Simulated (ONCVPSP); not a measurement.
# Building the ONCV potential for californium (PBEsol, scalar-relativistic).

| Quantity | Value |
| --- | --- |
| Element | californium |
| Generator | ONCVPSP 4.0.1 |
| Type | optimised norm-conserving Vanderbilt (ONCV) |
| Functional | PBEsol |
| Relativity | scalar-relativistic |
| Frozen core | [Xe] 4f14 5d10 |
| Valence charge | 20 |
| Reference configuration | 5f10 6s2 6p6 7s2 |
| Partial waves | 6s+7s: rc 2.25 bohr, ncon 4, nbas 8, qcut 6.4 1/bohr, 3 projectors, debl 0.5 Ha; 6p: rc 1.80 bohr, ncon 4, nbas 9, qcut 3.8 1/bohr, 2 projectors, debl 2.6 Ha; d scattering state at 0.22 Ha: rc 2.45 bohr, ncon 4, nbas 8, qcut 4.2 1/bohr, 2 projectors, debl 1.8 Ha; 5f: rc 0.95 bohr, ncon 4, nbas 7, qcut 12.9 1/bohr, 2 projectors, debl 1.9 Ha |
| Local potential | polynomial inside 0.65 bohr (lpopt 5, dvloc0 1 Ha) |
| Core correction | Teter function, fcfact 2.25, rcfact 1.4 |

In the d channel the program set the typed energies aside and used 0.050, 1.850 Ha.

Poles of the logarithmic derivatives, all-electron (AE) and pseudo (PS). s: poles at -1.9, 3.3 (AE) and -1.9, 3.3 (PS) Ha. p: poles at 0.7 (AE) and 0.7 (PS) Ha. d: poles at 1.0 (AE) and 1.0 (PS) Ha. f: poles at no energy (AE) and no energy (PS) Ha. Test radii: s 2.28, p 1.83, d 2.48, f 0.96 bohr.

- Cutoffs needed: 84 Ha and 200 Ha (the cutoffs (Ha) at which the residual kinetic energy of the hardest occupied pseudo-wave falls to 1 and 0.1 mHa per electron)
- Ghost test: ghosts flagged at negative energy: s at -1094.3 eV, p at -589.0 eV, d at -272.3 eV; GHOST(+) flagged for s at 33.9 eV, p at 144.5 eV; a true bound ghost makes a file unfit for plane-wave use
- Largest excitation error: +31 meV (all-electron minus pseudo) for 5f9 6s2 6p6 7s0, out of 4 test configurations
- rms error of d²Exc/dni dnj: 4.43 mHa without and 2.14 mHa with the model core

The ONCVPSP run behind this took 8.7 s of wall time on one thread (processor not recorded).
